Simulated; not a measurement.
Reactions of BClH3NO (`NB(O)Cl`).

Computed with an electronic-structure code on PBE0-D4/def2-TZVP structures; ΔE is electronic, products minus reactants. CCSD(T)/CBS adds triple-zeta CCSD(T) − MP2 to the extrapolated MP2 energy (def2 sets, frozen cores). This one scheme is used for every species. DFT in def2-TZVPP. B3LYP here is the variant with VWN-RPA as its local correlation; programs differ in this. For Br, Ge outer-core shells are correlated without core-valence functions, which leaves a few kJ/mol of doubt a bond. Scalar relativity is left out up to krypton. Each species was taken in one conformer, which may not be the lowest.

```json
{"reaction": "`NB(O)Cl` + `O[SiH3]` → `OB(Cl)O[SiH3]` + NH₃", "HF/CBS(def2) (kJ/mol)": "-26", "B3LYP-D4 (kJ/mol)": "-21", "B2PLYP (kJ/mol)": "-19", "CCSD(T)/CBS(def2) (kJ/mol)": "-21"}
{"reaction": "`NB(O)Cl` + `[OH][GeH3]` → `NB(Cl)[O][GeH3]` + H₂O", "HF/CBS(def2) (kJ/mol)": "4", "B3LYP-D4 (kJ/mol)": "2", "B2PLYP (kJ/mol)": "5", "CCSD(T)/CBS(def2) (kJ/mol)": "-2"}
{"reaction": "`NB(O)Cl` + HBr → `NB(Cl)Br` + H₂O", "HF/CBS(def2) (kJ/mol)": "64", "B3LYP-D4 (kJ/mol)": "50", "B2PLYP (kJ/mol)": "50", "CCSD(T)/CBS(def2) (kJ/mol)": "41"}
{"reaction": "`NB(O)Cl` + CH₃SH → `CSB(O)Cl` + NH₃", "HF/CBS(def2) (kJ/mol)": "61", "B3LYP-D4 (kJ/mol)": "41", "B2PLYP (kJ/mol)": "43", "CCSD(T)/CBS(def2) (kJ/mol)": "37"}
{"reaction": "`NB(O)Cl` + `C=O` → `NB(O)C=O` + HCl", "HF/CBS(def2) (kJ/mol)": "96", "B3LYP-D4 (kJ/mol)": "85", "B2PLYP (kJ/mol)": "88", "CCSD(T)/CBS(def2) (kJ/mol)": "86"}
{"reaction": "`NB(O)Cl` + H₂O → `NB(O)O` + HCl", "HF/CBS(def2) (kJ/mol)": "-32", "B3LYP-D4 (kJ/mol)": "-21", "B2PLYP (kJ/mol)": "-22", "CCSD(T)/CBS(def2) (kJ/mol)": "-18"}
{"reaction": "`NB(O)Cl` + `O[SiH3]` → `NB(Cl)O[SiH3]` + H₂O", "HF/CBS(def2) (kJ/mol)": "4", "B3LYP-D4 (kJ/mol)": "2", "B2PLYP (kJ/mol)": "7", "CCSD(T)/CBS(def2) (kJ/mol)": "0"}
{"reaction": "`NB(O)Cl` + `BS` → `BSB(O)Cl` + NH₃", "HF/CBS(def2) (kJ/mol)": "88", "B3LYP-D4 (kJ/mol)": "74", "B2PLYP (kJ/mol)": "75", "CCSD(T)/CBS(def2) (kJ/mol)": "68"}
{"reaction": "`NB(O)Cl` + `OC=S` → `NB(Cl)OC=S` + H₂O", "HF/CBS(def2) (kJ/mol)": "21", "B3LYP-D4 (kJ/mol)": "16", "B2PLYP (kJ/mol)": "19", "CCSD(T)/CBS(def2) (kJ/mol)": "12"}
{"reaction": "`NB(O)Cl` + `BO` → `BOB(N)Cl` + H₂O", "HF/CBS(def2) (kJ/mol)": "22", "B3LYP-D4 (kJ/mol)": "24", "B2PLYP (kJ/mol)": "26", "CCSD(T)/CBS(def2) (kJ/mol)": "20"}
```

Largest T1 diagnostic: 0.018, for `OC=S`.

Wall times of runs on species here (2 to 10 atoms): PBE0-D4/def2-TZVPP single point (22 runs), 0.2 to 3.7 s each on 2 to 4 threads; B3LYP-D4/def2-TZVPP single point (22 runs), 0.25 to 4.9 s each on 2 to 4 threads; CCSD(T)/def2-TZVPP single point (22 runs), 0.25 s to 3.1 min each on 2 to 4 threads, plus one NVIDIA H100 GPU for one of the runs; PBE0-D4/def2-TZVP relaxation (22 runs), 0.65 s to 2 min each on 2 to 4 threads; PBE0-D4/def2-TZVP vibrational analysis (21 runs), 0.8 s to 2.7 min each on 2 to 4 threads. They ran on various AMD EPYC, Arm Neoverse and Intel Xeon processors (where recorded). Some hosts and some GPUs were shared with other jobs. The program was a development build.
